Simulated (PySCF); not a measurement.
**What settings do to a single point of [La(COT)(NH2)2]−**

The sound run of [La(COT)(NH2)2]− (singlet) uses PySCF 2.14.0, RKS PBE, La lcecp-1-SVP with ECP46, C def2-SVP, H def2-SVP, N def2-SVP; non-relativistic Hamiltonian with scalar-relativistic core potentials where named; density fitting; no spin-orbit coupling, grid (50, 194), threshold 1e-8 Eh and 55 cycles, at the relaxed geometry:

```xyz
23

La    0.0000    0.0000   -0.5770
C     1.8617    0.0243    1.6449
C     1.2987    1.3292    1.5931
C    -0.0281    1.8586    1.5557
C    -1.3389    1.2988    1.6095
C    -1.8617   -0.0243    1.6449
C    -1.2987   -1.3292    1.5931
C     0.0281   -1.8586    1.5557
C     1.3389   -1.2988    1.6095
H     2.9655    0.0417    1.6174
H     2.0670    2.1189    1.5203
H    -0.0406    2.9596    1.4710
H    -2.1293    2.0681    1.5604
H    -2.9655   -0.0417    1.6174
H    -2.0670   -2.1189    1.5203
H     0.0406   -2.9596    1.4710
H     2.1293   -2.0681    1.5604
N     1.6712   -0.1904   -2.2478
H     2.6572   -0.4696   -2.1294
H     1.5773    0.0252   -3.2518
N    -1.6712    0.1904   -2.2478
H    -2.6572    0.4696   -2.1294
H    -1.5773   -0.0252   -3.2518
```

There La1 has a Mulliken charge of 0.58 e and the dipole about the centre of mass is 1.68 D. Each run below changes one thing and starts from free metal ions and neutral atoms unless it says otherwise; with 55 cycles, smearing, a level shift and second-order steps follow where DIIS fails, and their cycles count. Energy shifts count from the sound run. On f atoms grids over 110 angular points are at least (60, 302).

```tsv
change	outcome	cycles	energy shift (eV)	largest force component (eV/Å)	charge on La1 (e)	dipole about the centre of mass (D)
charge changed by +5, spin kept, limit 92 cycles	refused	–	–	–	–	–
all coordinates × 1.05	converged	12	1.64	1.74	0.68	1.60
spin (2S) set to 1, limit 81 cycles	refused	–	–	–	–	–
threshold 0.001	converged	7	0.0011	0.02	0.58	1.63
```

Q: How does the run with this change end: start from a density of up to 30 smeared cycles (not counted)?

A: outcome converged, cycles 8, energy shift (eV) 0.0000, largest force component (eV/Å) 0.01, charge on La1 (e) 0.58, dipole about the centre of mass (D) 1.68.

Forces carry noise of the integration grid, about 0.01 to 0.03 eV/Å.

No frequency check is given that shows the relaxed geometry to be a minimum, and it was reached by following one of several unstable modes of a saddle point.

Run times: 5 of the runs behind this (PySCF; inputs of 23 atoms) needed 18 s to 7.7 min of wall time each (median 22 s), on 4 threads of Arm Neoverse V1. The hosts were shared, so the times are rough.
